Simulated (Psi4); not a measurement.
NO, charge +1, singlet, at a GFN2-xTB geometry (a state made from the parent by changing its charge), atoms displaced at random by about 0.05 Å a coordinate; Psi4 with HF/STO-3G.

Psi4 was given this input:
```
memory 2 GB

molecule mol {
1 1
N     0.067043   -0.065144   -0.610842
O    -0.052839   -0.028657    0.552545
}

set {
  basis sto-3g
  reference rhf
  hess_update powell
}

optimize('scf')
print_variables()
```

What does Psi4 print? Leave out banner, timings and long lists.


```
gradient() will perform analytic gradient computation.

   => Loading Basis Set <=

    Name: STO-3G
    Role: ORBITAL
    Keyword: BASIS

         ---------------------------------------------------------
                                   SCF
               by Justin Turney, Rob Parrish, Andy Simmonett
                          and Daniel G. A. Smith
                              RHF Reference
         ---------------------------------------------------------

  ==> Geometry <==

    Molecular point group: c2v
    Full point group: C_inf_v

    Geometry (in Angstrom), charge = 1, multiplicity = 1:

       Center              X                  Y                   Z               Mass
    ------------   -----------------  -----------------  -----------------  -----------------
         N            0.000000000000    -0.000000000000    -0.623905541882    14.003074004430
         O            0.000000000000     0.000000000000     0.546210822786    15.994914619570

  Running in c2v symmetry.

  Rotational constants: A = ************  B =      1.64902  C =      1.64902 [cm^-1]
  Rotational constants: A = ************  B =  49436.29542  C =  49436.29542 [MHz]
  Nuclear repulsion =   25.325621188067220

  Charge       = 1
  Multiplicity = 1
  Electrons    = 14
  Nalpha       = 7
  Nbeta        = 7

  ==> Algorithm <==

  SCF Algorithm Type is DF.
  DIIS enabled.
  MOM disabled.
  Fractional occupation disabled.
  Guess Type is SAD.
  Energy threshold   = 1.00e-08
  Density threshold  = 1.00e-08
  Integral threshold = 1.00e-12

  ==> Primary Basis <==

  Basis Set: STO-3G
    Blend: STO-3G
    Number of shells: 6
    Number of basis functions: 10
    Number of Cartesian functions: 10
    Spherical Harmonics?: true
    Max angular momentum: 1

   => Loading Basis Set <=

    Name: (STO-3G AUX)
    Role: JKFIT
    Keyword: DF_BASIS_SCF

  ==> Integral Setup <==

  SCF_SUBTYPE=INCORE selected. In-core MEM_DF algorithm will be used.
  Using in-core AOs.

  ==> MemDFJK: Density-Fitted J/K Matrices <==

    J tasked:                   Yes
    K tasked:                   Yes
    wK tasked:                   No
    Algorithm:                 Core
    Schwarz Cutoff:           1E-12
    Mask sparsity (%):       0.0000
    Fitting Condition:        1E-10

   => Auxiliary Basis Set <=

  Basis Set: (STO-3G AUX)
    Blend: DEF2-UNIVERSAL-JKFIT
    Number of shells: 50
    Number of basis functions: 154
    Number of Cartesian functions: 186
    Spherical Harmonics?: true
[...]
  @DF-RHF Final Energy:  -127.20044537210072
    Total Energy =                       -127.2004453721007167
  @DF-RHF Final Energy:  -127.20410173622338
    Total Energy =                       -127.2041017362233788
  @DF-RHF Final Energy:  -127.20445006206779
    Total Energy =                       -127.2044500620677923
  @DF-RHF Final Energy:  -127.20445547901122
    Total Energy =                       -127.2044554790112159
  @DF-RHF Final Energy:  -127.20445556978264
    Total Energy =                       -127.2044555697826382
[...]

    			-----------------------------------------

	                            ===> Fragment 1 <==

	 Z (Atomic Numbers)          Masses                          Geom
	       7.000000            14.003074         -0.00000000  0.00000000 -1.14167639
	       8.000000            15.994915          0.00000000  0.00000000  0.99950386

	 - Coordinate -           - BOHR/RAD -       - ANG/DEG -
	 R(1,2)           =         2.141180           1.133064

	        --- Internal Coordinate Step in ANG or DEG, aJ/ANG or AJ/DEG ---
	-------------------------------------------------------------------------------
	           Coordinate      Previous         Force          Change          New
	           ----------      --------        ------          ------        ------
	               R(1,2)       1.13306       -0.00061       -0.00002       1.13304
	-------------------------------------------------------------------------------

	                                 ==> Convergence Check <==

	Measures of convergence in internal coordinates in au.

	Criteria marked as inactive (o), active & met (*), and active & unmet ( ).

	----------------------------------------------------------------------------------------------
	   Step    Total Energy     Delta E     Max Force     RMS Force      Max Disp      RMS Disp
	----------------------------------------------------------------------------------------------
	  Convergence Criteria     1.00e-06 *    3.00e-04 *             o    1.20e-03 *             o
	----------------------------------------------------------------------------------------------
	     5    -127.20445557   -9.08e-08 *    7.37e-05 *    7.37e-05 o    4.70e-05 *    4.70e-05 o  ~
	----------------------------------------------------------------------------------------------

Next Geometry in Ang
	Fragment 1 (Ang)

	    N  -0.0000000000   0.0000000000  -0.6041366978
	    O   0.0000000000   0.0000000000   0.5289022376

    Final optimized geometry and variables:
    Molecular point group: c2v
    Full point group: C_inf_v

    Geometry (in Angstrom), charge = 1, multiplicity = 1:

    N            0.000000000000     0.000000000000    -0.604149125850
    O            0.000000000000    -0.000000000000     0.528914665705

  Variable Map:
  ----------------------------------------------------------------------------
[...]
  Array Variable Map:
  ----------------------------------------------------------------------------
[...]
Optimizer: Optimization complete!
```
